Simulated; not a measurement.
Values are calculated unless marked as measured or tabulated.
Dispersion coefficients C6 (hartree bohr^6) between ground-configuration atoms and ions, from the Casimir-Polder integral (3/pi) of alpha_A(iw) alpha_B(iw). Level of theory: non-relativistic Kohn-Sham, PBE, spin-polarised, spherical densities, point nucleus; open shells are filled with parallel spins first (a radial shooting solver on a logarithmic mesh with Libxc functionals). Response by self-consistent Sternheimer equations with the Hartree and adiabatic LDA kernel.

C6       Li    Be+     B2+     C3+     N4+     O5+     F6+     Ne7+
Li     1077
Be+   221.9  53.56
B2+   80.17  20.93   8.554
C3+   37.65  10.30   4.336   2.241
N4+   20.62  5.826   2.504   1.313  0.7780
O5+   12.51  3.617   1.580  0.8379  0.5005  0.3242
F6+   8.152  2.401   1.062  0.5684  0.3419  0.2227  0.1536
Ne7+  5.608  1.676  0.7491  0.4040  0.2444  0.1599  0.1108  0.08012

Static polarisabilities (bohr^3): Li ([He] 2s1) 137.7, Be+ ([He] 2s1) 20.49, B2+ ([He] 2s1) 6.582, C3+ ([He] 2s1) 2.905, N4+ ([He] 2s1) 1.531, O5+ ([He] 2s1) 0.9037, F6+ ([He] 2s1) 0.5774, Ne7+ ([He] 2s1) 0.3910. The combination rule 2 Ca Cb / ((alpha_b/alpha_a) Ca + (alpha_a/alpha_b) Cb) gives 10.26 for C3+-Be+, against 10.30 from the integral.

Time and hardware: 8 timed runs behind this needed 0.24 to 5.4 s of wall time each (median 0.24 s), on one thread (processor not recorded).
